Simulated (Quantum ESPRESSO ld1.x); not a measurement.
All-electron atom: Np14+ in [Xe] 4f14 5d10 6s1. Calculated with ld1.x of Quantum ESPRESSO 7.5: Dirac Kohn-Sham, LDA (Slater exchange, Perdew-Zunger correlation), spin-unpolarised, spherical densities, point nucleus.

Normalised radial functions P(r) = r R(r) (large component), r in bohr:

r            5p1/2    5d5/2    6p1/2
0.0007255   0.0214   0.0000   0.0116
0.0008446   0.0244   0.0000   0.0132
0.0009755   0.0277   0.0000   0.0149
0.001136    0.0317   0.0000   0.0171
0.001311    0.0362   0.0000   0.0195
0.001527    0.0417   0.0001   0.0225
0.001777    0.0481   0.0001   0.0259
0.002053    0.0553   0.0001   0.0298
0.00239     0.0641   0.0002   0.0346
0.00276     0.0740   0.0003   0.0399
0.003213    0.0863   0.0005   0.0466
0.00371     0.1000   0.0007   0.0539
0.00432     0.1170   0.0011   0.0631
0.005029    0.1368   0.0016   0.0737
0.005808    0.1585   0.0024   0.0855
0.006761    0.1849   0.0036   0.0997
0.007808    0.2132   0.0053   0.1149
0.00909     0.2464   0.0080   0.1328
0.0105      0.2806   0.0117   0.1512
0.01222     0.3186   0.0173   0.1717
0.01423     0.3566   0.0254   0.1921
0.01643     0.3900   0.0362   0.2100
0.01913     0.4185   0.0520   0.2253
0.02209     0.4342   0.0724   0.2335
0.02572     0.4323   0.1013   0.2323
0.0297      0.4062   0.1368   0.2179
0.03458     0.3458   0.1841   0.1850
0.04025     0.2462   0.2418   0.1309
0.04649     0.1146   0.3047   0.0595
0.05412    -0.0580   0.3757  -0.0338
0.0625     -0.2390   0.4406  -0.1313
0.07276    -0.4217   0.4949  -0.2291
0.08403    -0.5527   0.5185  -0.2980
0.09782    -0.6049   0.4964  -0.3232
0.1139     -0.5324   0.4092  -0.2797
0.1315     -0.3341   0.2584  -0.1681
0.1531     -0.0086   0.0325   0.0113
0.1768      0.3512  -0.2209   0.2052
0.2059      0.6854  -0.4830   0.3777
0.2377      0.8545  -0.6684   0.4509
0.2768      0.7911  -0.7348   0.3865
0.3222      0.4576  -0.6246   0.1712
0.3721     -0.0487  -0.3528  -0.1254
0.4332     -0.6512   0.0681  -0.4393
0.5003     -1.1378   0.5165  -0.6293
0.5824     -1.4338   0.9390  -0.6237
0.6726     -1.4599   1.2056  -0.3956
0.783      -1.2576   1.2944   0.0271
0.9116     -0.9244   1.1903   0.5109
1.053      -0.5967   0.9651   0.8864
1.226      -0.3193   0.6732   1.0818
1.415      -0.1490   0.4157   1.0438
1.648      -0.0545   0.2119   0.8229
1.903      -0.0169   0.0937   0.5456
2.215      -0.0038   0.0319   0.2877
2.579      -0.0006   0.0085   0.1204
2.978      -0.0001   0.0018   0.0415
3.467      0.0000   0.0003   0.0102
4.004      0.0000   0.0000   0.0020
4.662      0.0000   0.0000   0.0002
5.384       0.0000   0.0000   0.0000
6.268       0.0000   0.0000   0.0000

5p1/2: eigenvalue -488.56 eV, 3 radial nodes at r = 0.0516, 0.154, 0.367 bohr, <r> = 0.670 bohr, 90 % of the charge inside 0.950 bohr. 5d5/2: eigenvalue -322.01 eV, 2 radial nodes at r = 0.156, 0.424 bohr, <r> = 0.833 bohr, 90 % of the charge inside 1.20 bohr. 6p1/2 (empty): eigenvalue -223.65 eV, 4 radial nodes at r = 0.0514, 0.152, 0.351, 0.776 bohr, <r> = 1.31 bohr, 90 % of the charge inside 1.82 bohr.

The calculation behind this took 1.1 s (wall time) on one thread (processor not recorded).
